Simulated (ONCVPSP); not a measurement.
**Which change was made? (Fm, ONCV)**

ONCVPSP 4.0.1 input, shortened (lines: element, Z, core and valence counts, functional; n l f; lmax; l rc ep ncon nbas qcut; lloc lpopt rc5 dvloc0; l nproj debl; icmod fcfact rcfact), PBE, fully relativistic:

```
  Fm 100.00   13    4        4      upf
    1    0    2.00
    2    0    2.00
    2    1    6.00
    3    0    2.00
    3    1    6.00
    3    2   10.00
    4    0    2.00
    4    1    6.00
    4    2   10.00
    4    3   14.00
    5    0    2.00
    5    1    6.00
    5    2   10.00
    5    3   12.00
    6    0    2.00
    6    1    6.00
    7    0    2.00
    3
    0    1.95    0.00    3    8    6.30
    1    2.40    0.00    5   10    5.70
    2    1.90    0.15    3    6    5.90
    3    1.15    0.00    4    8   12.50
    4    3    0.95    3.00
    0    2    3.50
    1    3    1.10
    2    1    3.90
    3    2    1.20
    3    4.00    1.65
```

Open shells are filled in proportion to 2j + 1.

In the d channel the program set the typed energies aside and used 0.050 Ha (j = l + 1/2; the other j can differ).

Cutoffs, loose and tight: the cutoffs (Ha) at which the residual kinetic energy of the hardest occupied pseudo-wave falls to 1 and 0.1 mHa per electron. They do not see the model core or the augmentation charge, which bear on the density cutoff. Test errors are all-electron minus pseudo excitation energies from the reference, over the configurations 5f12 6s2 6p6 7s1; 5f12 6s2 6p6 7s0; 5f11 6s2 6p6 7s0; 5f12 6s1 6p6 7s2; variants that change the core or the reference have their own tests.

The base gives: outcome: generated, projector energies reset by the program; cutoff, loose: 71 Ha; cutoff, tight: 94 Ha; bound ghosts: s; GHOST(+) flags above zero: p3/2, d5/2, p1/2, d3/2; largest test error (meV): -35.

(1) After one change the result is: outcome: generated, projector energies reset by the program; cutoff, loose: 71 Ha; cutoff, tight: 94 Ha; bound ghosts: s; GHOST(+) flags above zero: p3/2, d5/2, p1/2, d3/2; largest test error (meV): -227. Which change was it?
A. core correction Teter function, fcfact 4, rcfact 1.54
B. core correction Teter function, fcfact 4, rcfact 1.2
C. core correction Teter function, fcfact 4, rcfact 2.04
D. core correction Teter function, fcfact 4, rcfact 1.78

Answers

(1) C. The others give: core correction Teter function, fcfact 4, rcfact 1.2 → outcome: generated, projector energies reset by the program; cutoff, loose: 71 Ha; cutoff, tight: 94 Ha; bound ghosts: s; GHOST(+) flags above zero: p3/2, d5/2, p1/2, d3/2; largest test error (meV): -13 | core correction Teter function, fcfact 4, rcfact 1.54 → outcome: generated, projector energies reset by the program; cutoff, loose: 71 Ha; cutoff, tight: 94 Ha; bound ghosts: s; GHOST(+) flags above zero: p3/2, d5/2, p1/2, d3/2; largest test error (meV): -27 | core correction Teter function, fcfact 4, rcfact 1.78 → outcome: generated, projector energies reset by the program; cutoff, loose: 71 Ha; cutoff, tight: 94 Ha; bound ghosts: s; GHOST(+) flags above zero: p3/2, d5/2, p1/2, d3/2; largest test error (meV): -51.

Time and hardware: 5 timed runs behind this needed 10 to 12 s of wall time each (median 11 s), on one thread (processor not recorded).
